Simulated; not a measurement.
The gradient vanishes at this geometry of AlBF2.

```xyz
4

Al     0.0000     0.0000    -0.1601
B      0.0000     0.0000     2.1812
F      1.4363     0.0000    -1.0106
F     -1.4363     0.0000    -1.0106
```
Charge 0, spin multiplicity 1.

Q: Minimum or saddle, according to PBE/def2-TZVP, restricted?

A: Minimum. Modes (cm⁻¹): 85, 130, 213, 432, 737, 853. Another start of this set ends 50.1 kcal/mol lower at this level (F[B](F)[Al]; C2v).
